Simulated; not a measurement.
A set of 12 reactions (hydrogenolysis), with CCSD(T)/CBS values in kJ/mol:

```json
{"reaction": "`C[SiH](F)OCF` + H₂ → `CO[SiH](C)F` + H–F", "ΔE": "-74.0"}
{"reaction": "`FC1=C[SiH]1[GaH2]` + H₂ → `FC1=C[SiH2]1` + `[GaH3]`", "ΔE": "4.5"}
{"reaction": "`N[Si](F)(F)S` + H₂ → `F[SiH](F)S` + NH₃", "ΔE": "57.7"}
{"reaction": "`O[SiH2]C(O)Cl` + H₂ → `O[SiH2]CCl` + H₂O", "ΔE": "-103.8"}
{"reaction": "`CC1CBC1` + H₂ → `B1CCC1` + CH₄", "ΔE": "-60.7"}
{"reaction": "`F[Si](F)(S)[GeH3]` + H₂ → `F[SiH](S)[GeH3]` + H–F", "ΔE": "124.3"}
{"reaction": "`N[Si](F)(F)S` + H₂ → `N[SiH](F)S` + H–F", "ΔE": "131.9"}
{"reaction": "`C[SiH2]CC=O` + H₂ → `O=CC[SiH3]` + CH₄", "ΔE": "-23.2"}
{"reaction": "`CCc1cccc(C)c1` + H₂ → `Cc1cccc(C)c1` + CH₄", "ΔE": "-66.4"}
{"reaction": "`C#C[Si](N)(O)S` + H₂ → `N[SiH](O)S` + `C#C`", "ΔE": "25.6"}
{"reaction": "`O[SiH2]C(O)Cl` + H₂ → `OC([SiH3])Cl` + H₂O", "ΔE": "75.8"}
{"reaction": "`C[CH2][Ge]([F])([F])[F]` + H₂ → `[CH3][Ge]([F])([F])[F]` + CH₄", "ΔE": "-75.4"}
```

Gas-phase electronic energies from the program, PBE0-D4/def2-TZVP geometries. CCSD(T)/CBS is the MP2 limit (def2-TZVPP, def2-QZVPP) plus CCSD(T) − MP2 in def2-TZVPP, frozen cores. This one scheme is used for every species. Functionals use def2-TZVPP. B3LYP here is the variant with VWN-RPA as its local correlation; programs differ in this. For Ga, Ge outer-core shells are correlated without core-valence functions, which leaves a few kJ/mol of doubt a bond. Scalar relativity is left out up to krypton. One conformer a species, not always the lowest.

(1) Give the mean, mean absolute and largest difference (level minus CCSD(T)/CBS, kJ/mol) for: PBE-D4, PBE0-D4, B3LYP-D4, ωB97X-V, ωB97M-V, r2SCAN, PBE0, MP2/def2-TZVPP, SCS-MP2/def2-TZVPP, CCSD/def2-TZVPP, CCSD(T)/def2-TZVPP, HF/def2-QZVPP, MP2/def2-QZVPP, HF/CBS(def2). (Best estimate.)

The largest T1 diagnostic in the set is 0.015, for `FC1=C[SiH]1[GaH2]` (customary mark 0.02).

CCSD(T)/CBS is a level of theory with its own doubt, and the functionals carry their triple-zeta basis error, so these figures describe this set and don't rank the functionals.

## Answers

(1) The program gave:
```tsv
level	mean	mean absolute	largest
PBE-D4	2.6	5.6	17.6
PBE0-D4	-0.5	3.5	7.3
B3LYP-D4	2.1	4.2	12.0
ωB97X-V	0.9	4.2	14.4
ωB97M-V	1.4	4.2	11.6
r2SCAN	3.8	6.7	15.6
PBE0	-4.7	6.3	-8.8
MP2/def2-TZVPP	2.2	2.8	8.2
SCS-MP2/def2-TZVPP	-0.5	2.5	-9.1
CCSD/def2-TZVPP	-3.9	4.2	-10.6
CCSD(T)/def2-TZVPP	-0.7	1.8	-4.1
HF/def2-QZVPP	-12.2	14.1	-38.6
MP2/def2-QZVPP	2.7	3.4	8.2
HF/CBS(def2)	-12.2	14.1	-38.8
```

Wall-clock times of runs on species here (2 to 21 atoms): PBE-D4/def2-TZVPP single point (29 runs), 0.1 to 7 s each on 2 to 4 threads, plus one NVIDIA H100 GPU for 2 of the runs; B3LYP-D4/def2-TZVPP single point (29 runs), 0.1 to 7.5 s each on 2 to 4 threads, plus one NVIDIA H100 GPU for 2 of the runs; MP2/def2-QZVPP single point (22 runs), 6.5 to 41 s each on 2 to 4 threads, plus one NVIDIA H100 GPU for 2 of the runs; PBE0-D4/def2-TZVP vibrational analysis (26 runs), 0.15 s to 4.5 min each on 2 to 4 threads. They ran on various AMD EPYC and Arm Neoverse processors (where recorded). Some hosts and some GPUs were shared with other jobs. The program was a development build.
